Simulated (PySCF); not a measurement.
Isomers of C4H6F2O, mass 108.039 u with the commonest isotopes. Theory: PBE0-D3(BJ)/def2-SVP geometry optimisation, gas phase (PySCF). One conformer each, none proved a minimum here; rigid rotors.

Task: Order these by rotational constant B, largest first.
A. `[CH3:1][C@:2]1([CH:3]([F:4])[F:5])[CH2:6][O:7]1` with C1–C2–C3–F4 -64°
B. `[CH2:1]=[C:2]([CH2:3][F:4])[O:5][CH2:6][F:7]` with C1–C2–C3–F4 -3°, C1–C2–O5–C6 -16°, C2–O5–C6–F7 74°
C. `[F:1][CH:2]([F:3])[CH:4]1[CH2:5][O:6][CH2:7]1` with F1–C2–C4–C5 -167°
D. `[CH3:1][O:2]/[C:3]([F:4])=[C:5](\[CH3:6])[F:7]` with C1–O2–C3–F4 -60°

Result: A (2089 MHz), D (2002 MHz), C (1880 MHz), B (1351 MHz).

Task: Order these by radius of gyration √(Σ m r²/M), smallest first.
A. `[F:1][CH:2]([F:3])[CH:4]1[CH2:5][O:6][CH2:7]1` with F1–C2–C4–C5 -167°
B. `[CH3:1][C@:2]1([CH:3]([F:4])[F:5])[CH2:6][O:7]1` with C1–C2–C3–F4 -64°
C. `[CH2:1]=[C:2]([CH2:3][F:4])[O:5][CH2:6][F:7]` with C1–C2–C3–F4 -3°, C1–C2–O5–C6 -16°, C2–O5–C6–F7 74°
D. `[CH3:1][O:2]/[C:3]([F:4])=[C:5](\[CH3:6])[F:7]` with C1–O2–C3–F4 -60°

Result: B (1.687 Å), A (1.802 Å), D (1.829 Å), C (2.001 Å).

Task: Order these by rotational constant C, largest first.
A. `[F:1][CH:2]([F:3])[CH:4]1[CH2:5][O:6][CH2:7]1` with F1–C2–C4–C5 -167°
B. `[CH2:1]=[C:2]([CH2:3][F:4])[O:5][CH2:6][F:7]` with C1–C2–C3–F4 -3°, C1–C2–O5–C6 -16°, C2–O5–C6–F7 74°
C. `[CH3:1][C@:2]1([CH:3]([F:4])[F:5])[CH2:6][O:7]1` with C1–C2–C3–F4 -64°
D. `[CH3:1][O:2]/[C:3]([F:4])=[C:5](\[CH3:6])[F:7]` with C1–O2–C3–F4 -60°

Result: C (2048 MHz), A (1501 MHz), D (1443 MHz), B (1199 MHz).

```tsv
SMILES	point group	Ia (u·Å²)	Ib (u·Å²)	Ic (u·Å²)	κ	μa (D)	μb (D)	μc (D)
C=C(CF)OCF	C1	69.58	374.02	421.39	-0.95	0.82	1.38	1.35
C[C@]1(C(F)F)CO1	C1	126.10	241.95	246.78	-0.96	1.15	1.18	1.15
CO/C(F)=C(\C)F	C1	120.17	252.49	350.31	-0.60	1.54	2.01	0.90
FC(F)C1COC1	–	95.70	268.80	336.76	-0.80	0.35	0.05	0.40
```

Time and hardware: 4 timed runs behind this (PBE0-D3(BJ)/def2-SVP geometry optimisation; inputs of 13 atoms) needed 77 s to 2.2 min of wall time each, on one thread of Arm Neoverse V1 or Intel Xeon at 2.5 GHz (where recorded). Some hosts were shared with other jobs.
